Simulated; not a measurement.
Program: an electronic-structure code. Geometries: PBE0-D4/def2-TZVP. ΔE: electronic, gas phase. CCSD(T)/CBS adds triple-zeta CCSD(T) − MP2 to the extrapolated MP2 energy (def2 sets, frozen cores). This one scheme is used for every species. DFT in def2-TZVPP. B3LYP here is the variant with VWN-RPA as its local correlation; programs differ in this. Each species was taken in one conformer, which may not be the lowest.

Reaction (ligand exchange at the Si–F bond): `F[SiH2]P` + `CCO` → `CCO[SiH2]P` + H–F

**Question.** Is it downhill or uphill in electronic energy at CCSD(T)/CBS, and by how much? (An estimate is asked.)

**Answer.** Computed: Uphill: ΔE = +33.8 kJ/mol.

**Question.** What do these levels give: PBE0-D4, B3LYP-D4, ωB97M-V, PBE, B3LYP, MP2/def2-TZVPP, CCSD/def2-TZVPP, CCSD(T)/def2-TZVPP, MP2/def2-QZVPP, SCS-MP2/def2-QZVPP, HF/CBS(def2), MP2/CBS(def2)? (An estimate is asked.)

**Answer.** The calculation gave: PBE0-D4 35.3, B3LYP-D4 36.8, ωB97M-V 38.5, PBE 43.1, B3LYP 46.7, MP2/def2-TZVPP 30.6, CCSD/def2-TZVPP 36.2, CCSD(T)/def2-TZVPP 33.9, MP2/def2-QZVPP 30.8, SCS-MP2/def2-QZVPP 35.5, HF/CBS(def2) 48.3, MP2/CBS(def2) 30.5 kJ/mol.

Largest T1 diagnostic among the species: 0.013.

In def2-TZVPP, CCSD(T) changes the Hartree–Fock value by −13.5 kJ/mol (the triples alone add −2.3 kJ/mol) and MP2 changes it by −16.8 kJ/mol. The D4 term adds −9.8 kJ/mol with B3LYP and −5.8 kJ/mol with PBE0; it sums over pairs of atoms, weighted by their polarisabilities, and B3LYP, whose exchange is more repulsive, gets the larger term.

Wall-clock times of runs on species here (2 to 14 atoms): CCSD(T)/def2-QZVPP single point, 0.75 s on 2 threads; B97M-V/def2-TZVPP single point (3 runs), 0.45 to 8.5 s each on 2 threads; MP2/def2-QZVPP single point (3 runs), 12 to 25 s each on 2 to 4 threads; PBE0-D4/def2-TZVP vibrational analysis (3 runs), 1.2 to 63 s each on 2 threads. They ran on Arm Neoverse V1 or Intel Xeon Platinum 8488C (where recorded). Some hosts were shared, so the times are rough. The program was a development build.
